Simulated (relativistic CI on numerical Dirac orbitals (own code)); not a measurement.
Radial Dirac CI calculation of Ga III.

Command:

```sh
python run_levels.py task.json out
```

Input:

```
atom Ga  Z=31  charge=2  electrons=29
nucleus A=69  rms_radius_fm=3.9973
hamiltonian dirac-coulomb  breit=on  qed=on  c_scale=0.8
orbitals kli  potential=per-configuration
slater_scale 1
correlation none
mixing on
grid step=0.0125 r_max=49.7
scf mixing=0.4 start=green max_iterations=150 tolerance=2e-08 node_fill=0.05
configurations
  [Ar] 3d10 4s
end
```

Output:

```
SCF 1: [Ar] 3d10 4s
 iter      energy (Ha)   residual   last orbital (Ha)
    1     -1938.270010   2.30e+00     -2.04554
    2     -1952.018633   6.33e-01     -1.41849
    3     -1952.808236   1.30e-01     -1.17354
    4     -1952.895662   1.82e-01     -1.16485
    5     -1952.957120   2.17e-02     -1.10661
    6     -1952.956177   6.45e-03     -1.10020
    7     -1952.956700   1.85e-03     -1.10008
    8     -1952.956857   9.56e-05     -1.10037
    9     -1952.956858   1.03e-04     -1.10036
   10     -1952.956852   1.71e-06     -1.10033
   11     -1952.956852   4.10e-07     -1.10033
   12     -1952.956852   4.99e-09     -1.10033
orbital energies (Ha): 2p1/2 -42.4070  2p3/2 -40.7958  3s -6.5195  3p1/2 -4.7638  3p3/2 -4.5542  3d3/2 -1.6484  3d5/2 -1.6221  4s -1.1003
configuration averages (Ha): Dirac-Coulomb, Breit, QED
  4s                           -1952.956852    1.340322    0.636918
levels: no., configuration, term, J, E (cm-1), weight
   1 4s                     2S   1/2              0.0  1.00
lowest total energy -1950.979612 Ha
end: converged
```

Against the reference input this run has: speed of light × 0.8. The reference run ends at -1940.236661 Ha with Breit and QED terms. With a changed speed of light or nuclear radius the levels are not those of the real ion, and the QED model is not rescaled.
